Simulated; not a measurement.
Molecule: C5H8, net charge 0, singlet state. 
Coordinates optimised at B3LYP-D3(BJ)/def2-TZVP:
SMILES: C=C/C=C\C
```xyz
13

C      2.3767    -0.1883     0.1609
C      1.0501    -0.3386     0.1786
C      0.1174     0.6739    -0.2797
C     -1.2188     0.5882    -0.2895
C     -2.0607    -0.5604     0.1651
H      3.0414    -0.9663     0.5113
H      2.8364     0.7220    -0.2065
H      0.6386    -1.2683     0.5559
H      0.5694     1.5897    -0.6497
H     -1.7699     1.4435    -0.6685
H     -2.7426    -0.2459     0.9609
H     -2.6871    -0.9258    -0.6541
H     -1.4742    -1.3980     0.5379
```

Basis-set convergence of Hartree-Fock and CCSD correlation energies (hartree) with the program. Cores are frozen in the correlated levels unless marked. Spin-orbit coupling is left out. No relativistic terms.

The Hartree-Fock reference is unstable (checked in the largest basis), which strains HF and MP2. 

```
basis    functions       E(HF)  E(corr, CCSD)
-------  ---------  ----------  -------------
cc-pVDZ        110  -193.97366       -0.73584
cc-pVTZ        262  (withheld)     (withheld)
```

Task: Complete the blanks.

Result: 
- cc-pVTZ, E(HF): -194.02695
- cc-pVTZ, E(corr, CCSD): -0.87065
